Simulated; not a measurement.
Program: an electronic-structure code. Geometries: PBE0-D4/def2-TZVP. ΔE: electronic, gas phase. CCSD(T)/CBS adds triple-zeta CCSD(T) − MP2 to the extrapolated MP2 energy (def2 sets, frozen cores). This one scheme is used for every species. DFT in def2-TZVPP. Each species was taken in one conformer, which may not be the lowest.

Consider the cleavage of the Si–Si bond: `C[SiH]([SiH3])CF` + `OBF` → `FBO[SiH3]` + `C[SiH2]CF`.

| level | ΔE (eV) |
| --- | --- |
| ωB97X-V | -0.85 |
| MP2/CBS(def2) | -0.94 |

Task: What does CCSD(T)/CBS give? (An estimate is asked.)

Result: The calculation gave: -0.87 eV. The listed levels differ from it by 0.02, -0.07 eV.

Largest T1 diagnostic among the species: 0.013.

In def2-TZVPP, CCSD(T) changes the Hartree–Fock value by +0.32 eV (the triples alone add +0.04 eV) and MP2 changes it by +0.25 eV. The D4 term adds +0.06 eV with B3LYP and +0.04 eV with PBE0; it sums over pairs of atoms, weighted by their polarisabilities, and B3LYP, whose exchange is more repulsive, gets the larger term. From PBE to PBE0 (25 % exact exchange), in def2-TZVPP and without D4, ΔE moves by −0.08 eV.

B3LYP here is the variant with VWN-RPA as its local correlation; programs differ in this.

CCSD(T)/CBS has its own doubt, a few kJ/mol and more with outer-core shells, so smaller differences from it don't rank the levels.

Wall times of runs on species here (5 to 14 atoms): PBE0-D4/def2-TZVPP single point (4 runs), 1.5 to 3.8 s each on 2 to 4 threads; PBE0-D4/def2-TZVP vibrational analysis (3 runs), 33 s to 3.1 min each on 2 threads. They ran on various AMD EPYC and Arm Neoverse processors (where recorded). Some hosts were shared with other jobs. The program was a development build.
